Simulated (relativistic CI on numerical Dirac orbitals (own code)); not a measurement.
# Hs⁴¹⁺: q coefficients and field-shift factors

These numbers are calculated, not measured: Dirac-Coulomb-Breit CI, KLI orbitals optimised for each configuration, derivatives by finite differences, unscaled Slater integrals, QED left out (own radial code, finite nucleus).

Configurations in the expansion (outside the closed core [Kr] 4d10 4f14): 5s2.5p5, 5s.5p6, 5s2.5p4.5d, 5s2.5p4.5f, 5s.5p5.5d, 5s.5p5.5f. Double excitations out of closed p, d and f shells are left out; levels of such configurations are missing from the list, as are those of other unlisted configurations, and high levels can miss mixing partners.

With x = (α/α₀)² − 1 an excitation energy changes as ω = ω₀ + qx; K = 2q/ω₀ is the relative enhancement. Terms are leading LS components, so labels can repeat. The field-shift factor is F = δν/δ⟨r²⟩ for the transition from the lowest level.

Lowest level 5s2.5p5 2P°_3/2.

```
            Level  ω₀ (cm⁻¹)   q (cm⁻¹)  F (GHz/fm²)
5s2.5p4.5d 4D_3/2    1217607      78630          197
5s2.5p4.5d 4D_5/2    1239476      87210          196
5s2.5p4.5d 4P_1/2    1243471      88370          152
5s2.5p4.5d 2F_7/2    1251290      79870          192
5s2.5p4.5d 2D_3/2    1311444      85140          199
5s2.5p4.5d 2F_7/2    1498584     363900          267
5s2.5p4.5d 4F_9/2    1504031     363100          265
5s2.5p4.5d 2P_1/2    1539819     386500         79.9
5s2.5p4.5d 2D_5/2    1596873     364600          281
  5s2.5p5 2P°_1/2    1640451  2.732e+06        -4130
5s2.5p4.5d 2P_3/2    1643577     374200          259
5s2.5p4.5d 2D_5/2    1670657     378600          239
    5s.5p6 2S_1/2    2541820  2.935e+06       -19200
```

At this charge energies of transitions that change n are usually good to better than 1 %, and those within a shell (Δn = 0) to a few per cent.

(1) Which transition from the lowest level has the largest |K|?

## Answers

(1) 5s2.5p5 2P°_1/2 at 1640451 cm⁻¹, K = 3.33.
